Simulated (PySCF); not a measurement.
C6H6O, SMILES C#CC1=C(C)CO1.

Geometry optimised at r2SCAN-D4/def2-SVP. The structure was generated by enumeration, and PubChem lists no compound with its InChIKey, so it may never have been made.

These are TDDFT-PBE/def2-SVPD run with PySCF 2.14.0 values and carry that method's errors.

Vertical excitations. Isolated molecule, no solvent. State labels are in the subgroup Cs.

```tsv
state	symmetry	energy (eV)	λ (nm)	f	main pairs
S1	A"	4.32	287	0.000	HOMO→LUMO+1 100 %
S2	A'	4.50	275	0.184	HOMO→LUMO 93 %
S3	A"	5.19	239	0.002	HOMO→LUMO+2 100 %
S4	A"	5.50	226	0.000	HOMO−2→LUMO 99 %
S5	A'	5.71	217	0.101	HOMO−1→LUMO 79 %, HOMO−2→LUMO+1 18 %
S6	A"	5.93	209	0.002	HOMO→LUMO+3 99 %
S7	A"	5.98	207	0.000	HOMO→LUMO+4 99 %
S8	A"	6.16	201	0.000	HOMO−1→LUMO+1 98 %
S9	A"	6.36	195	0.000	HOMO→LUMO+5 99 %
S10	A"	6.60	188	0.001	HOMO−3→LUMO 99 %
T1	A'	2.87	432	0	HOMO→LUMO 98 %
T2	A"	4.10	302	0	HOMO→LUMO+1 98 %
T3	A'	4.80	258	0	HOMO−1→LUMO 86 %
T4	A"	5.12	242	0	HOMO−2→LUMO 64 %, HOMO→LUMO+2 26 %
```
Triplets are in the Tamm–Dancoff approximation, which puts them higher than full response would, so one can lie above its singlet here.
